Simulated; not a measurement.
All-electron atom: Pb I in [Hg] 6p2 (the NIST ground configuration). Method: scalar-relativistic Kohn-Sham, r2SCAN, spin-polarised, spherical densities, finite nucleus; open shells are filled with parallel spins first (spin-orbit coupling, left out, can overturn this in heavy ions); meta-GGA in the generalised Kohn-Sham scheme; Fermi nuclear charge, rms radius 5.5012 fm; computed with a radial shooting solver on a logarithmic mesh with Libxc functionals.

Normalised radial functions P(r) = r R(r), r in bohr:

r,5p up,5p down
0.001141,0.0036,0.0036
0.001558,0.0060,0.0060
0.002129,0.0100,0.0100
0.002885,0.0164,0.0164
0.003941,0.0270,0.0269
0.005385,0.0439,0.0439
0.007356,0.0704,0.0703
0.01005,0.1097,0.1096
0.01373,0.1639,0.1638
0.01876,0.2301,0.2300
0.02562,0.2934,0.2932
0.03501,0.3189,0.3187
0.04744,0.2564,0.2562
0.06481,0.0594,0.0594
0.08855,-0.2358,-0.2357
0.121,-0.4423,-0.4421
0.1653,-0.2944,-0.2942
0.2258,0.2300,0.2298
0.3084,0.6468,0.6464
0.4214,0.3618,0.3616
0.5757,-0.5030,-0.5026
0.7802,-1.1386,-1.1381
1.066,-1.0756,-1.0758
1.456,-0.5867,-0.5874
1.989,-0.1921,-0.1920
2.718,-0.0367,-0.0354
3.713,-0.0037,-0.0032
5.072,-0.0002,-0.0001
6.929,0.0000,0.0000
9.467,0.0000,0.0000

5p up: eigenvalue -87.904 eV, 3 radial nodes at r = 0.0693, 0.200, 0.485 bohr, <r> = 0.979 bohr, 90 % of the charge inside 1.41 bohr. 5p down: eigenvalue -87.874 eV, 3 radial nodes at r = 0.0693, 0.200, 0.485 bohr, <r> = 0.979 bohr, 90 % of the charge inside 1.41 bohr.

Cost: the calculation behind this took 0.35 s (wall time) on one thread (processor not recorded).
